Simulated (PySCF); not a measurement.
Someone meant to run HF/def2-SV(P) run with PySCF on Cu (SMILES [Cu+]), charge +1, singlet.

Here is a job for PySCF.
```python
from pyscf import gto, scf

mol = gto.M(
    atom='''
Cu    0.000000    0.000000    0.000000
''',
    basis='def2-sv(p)',
    charge=2,
    spin=0,
    verbose=4,
)

mf = scf.RHF(mol)
mf.kernel()
```

It wrote (shortened):

```
Traceback (most recent call last):
  File "input.py", line 3, in <module>
  File "site-packages/pyscf/gto/mole.py", line 119, in M
  File "site-packages/pyscf/gto/mole.py", line 2604, in build
  File "site-packages/pyscf/gto/mole.py", line 2392, in nelec
RuntimeError: Electron number 27 and spin 0 are not consistent
Note mol.spin = 2S = Nalpha - Nbeta, not 2S+1
```

Q: Why isn't this the intended calculation, and what should change?

A: The charge was typed as 2. The program stops before any SCF cycle: `RuntimeError: Electron number 27 and spin 0 are not consistent`. Mend: charge=1.
```diff
     basis='def2-sv(p)',
-    charge=2,
+    charge=1,
     spin=0,
```
The mended run converges to -1638.45918 Eh.
